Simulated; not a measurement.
def2 core potentials replace the inner electrons of Sn.

# football cage [(HSn)11(but-3-enylSn)O14(OH)6]2+, six-coordinate site (charge 2, multiplicity 1)

Method: PBE0-D3(BJ)/def2-SVP // PBE-D3(BJ)/def2-SVP.

The HOMO comes out as -11.30 eV, the LUMO is -7.42 eV and the HOMO–LUMO gap is 3.88 eV. The total energy comes out as -4240.3809 Ha.

```xyz
60

Sn     2.4767    -0.1012    -1.2043
Sn     0.8542     2.7225    -0.7669
Sn    -2.4117     2.7094    -1.1818
Sn    -4.0341    -0.1149    -0.7338
Sn    -2.3968    -2.9333    -1.1681
Sn     0.8676    -2.9278    -0.7626
O      1.8106     1.2286     0.3163
O     -0.9150     2.7899     0.3326
O     -3.2061     1.4556     0.3542
O     -3.1972    -1.6782     0.3602
O     -0.8951    -3.0086     0.3496
O      1.8254    -1.4376     0.3266
Sn     1.2304    -0.0950     1.9334
Sn    -1.7306     1.5987     1.9244
Sn    -1.7280    -1.8077     1.9350
O     -0.7444    -0.1065     1.1118
O      0.2088     1.6013     2.8708
O     -2.5766    -0.1055     2.9554
O      0.1530    -1.6931     2.9701
O      1.6539     1.4693    -2.3048
O     -0.6471     2.7903    -2.2873
O     -3.3720     1.2109    -2.2683
O     -3.3632    -1.4434    -2.2619
O     -0.6351    -3.0071    -2.2768
O      1.6601    -1.6762    -2.3004
Sn     0.1863     1.5967    -3.8718
Sn    -2.7654    -0.1170    -3.8510
Sn     0.1926    -1.8147    -3.8683
O     -0.7914    -0.1110    -3.0501
O     -1.7384     1.4987    -4.8419
O     -1.7317    -1.7314    -4.8377
O      1.0498    -0.1096    -4.8718
H      4.1799    -0.0978    -1.3578
H      1.6945     4.2059    -0.6484
H     -3.2701     4.1809    -1.3165
H     -5.7363    -0.1206    -0.5803
H     -3.2475    -4.4099    -1.2979
H      1.7122    -4.4094    -0.6400
H     -2.4712     2.8226     2.8748
H     -2.4580    -3.0495     2.8707
H      0.3187     1.8272     3.8152
H     -3.3902    -0.1090     3.4960
H      0.5385    -2.4176     3.4992
H      0.8863     2.8284    -4.8409
H     -4.1958    -0.1230    -4.7996
H      0.8989    -3.0500    -4.8283
H     -2.0970     2.1085    -5.5149
H     -2.0853    -2.3414    -5.5131
H      1.7885    -0.1091    -5.5103
C      3.0458    -0.1116     3.1190
C      2.8657     0.4366     4.5410
C      4.1526     0.3178     5.3183
C      4.8956     1.3618     5.7233
H      3.7748     0.4854     2.5356
H      3.3805    -1.1689     3.1090
H      2.5603     1.5041     4.5039
H      2.0567    -0.1219     5.0644
H      4.4923    -0.7108     5.5388
H      5.8319     1.2172     6.2837
H      4.5885     2.4022     5.5242
```
Charge +2, spin multiplicity 1.
